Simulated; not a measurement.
Species: neutral meitnerium. Configuration: [Rn] 5f12 6d7 7s2 7p2 (a chosen configuration; the ground configuration is not known). Calculated with a radial shooting solver on a logarithmic mesh with Libxc functionals: Dirac Kohn-Sham, PBEsol, spin-unpolarised, spherical densities, finite nucleus; open shells fill j = l - 1/2 first; Fermi nuclear charge, rms radius 6.02 fm (estimated from 0.836 A^(1/3) + 0.57 fm). Some entries of the table are withheld. Estimate them.

| orbital | occ. | eigenvalue (hartree) | <r^2> (bohr^2) | <r> (bohr) |
|---|---|---|---|---|
| 1s1/2 | 2 | -6532.115 | (1) | 0.01035 |
| 2s1/2 | 2 | -1310.023 | 0.002215 | 0.04246 |
| 2p1/2 | 2 | -1275.075 | 0.001443 | (2) |
| 2p3/2 | 4 | -933.6518 | 0.002592 | (3) |
| 3s1/2 | 2 | -348.6457 | 0.01457 | 0.1121 |
| 3p1/2 | 2 | -331.6072 | 0.01276 | 0.1039 |
| 3p3/2 | 4 | -249.5983 | 0.01874 | 0.1268 |
| 3d3/2 | 4 | -222.7521 | 0.01375 | 0.1082 |
| 3d5/2 | 6 | -208.2492 | 0.01528 | 0.1145 |
| 4s1/2 | 2 | -98.35658 | 0.06567 | 0.2407 |
| 4p1/2 | 2 | (4) | 0.06388 | 0.2364 |
| 4p3/2 | 4 | (5) | 0.08825 | 0.2786 |
| 4d3/2 | 4 | -54.04733 | (6) | 0.2703 |
| 4d5/2 | 6 | -50.20512 | (7) | 0.2818 |
| 4f5/2 | 6 | -33.20127 | 0.07899 | 0.2614 |
| 4f7/2 | 8 | -32.08360 | 0.08210 | 0.2668 |
| 5s1/2 | 2 | -25.18578 | 0.2565 | 0.4787 |
| 5p1/2 | 2 | (8) | 0.2673 | 0.4875 |
| 5p3/2 | 4 | (9) | 0.3662 | 0.5712 |
| 5d3/2 | 4 | -9.72141 | 0.4178 | 0.6072 |
| 5d5/2 | 6 | -8.77850 | 0.4534 | 0.6327 |
| 6s1/2 | 2 | -4.58485 | 1.080 | 0.9845 |
| 6p1/2 | 2 | -3.30281 | 1.244 | 1.054 |
| 5f5/2 | 6 | -2.55631 | 0.6501 | 0.7473 |
| 5f7/2 | 6 | -2.36537 | 0.6807 | 0.7645 |
| 6p3/2 | 4 | -1.96538 | 1.835 | 1.280 |
| 6d3/2 | 4 | -0.50086 | 3.273 | (10) |
| 7s1/2 | 2 | -0.41053 | 6.910 | 2.475 |
| 6d5/2 | 3 | -0.39197 | 3.793 | (11) |
| 7p1/2 | 2 | -0.16090 | 11.32 | 3.133 |
| 7p3/2 | 0 | -0.06152 | 22.73 | 4.397 |

Answer. 
(1) 1s1/2 <r^2> (bohr^2): 0.0001553
(2) 2p1/2 <r> (bohr): 0.03320
(3) 2p3/2 <r> (bohr): 0.04605
(4) 4p1/2 eigenvalue (hartree): -90.09086
(5) 4p3/2 eigenvalue (hartree): -66.98210
(6) 4d3/2 <r^2> (bohr^2): 0.08420
(7) 4d5/2 <r^2> (bohr^2): 0.09124
(8) 5p1/2 eigenvalue (hartree): -21.54806
(9) 5p3/2 eigenvalue (hartree): -15.04815
(10) 6d3/2 <r> (bohr): 1.685
(11) 6d5/2 <r> (bohr): 1.809

Timing: the calculation behind this took 0.14 s on one thread (processor not recorded).
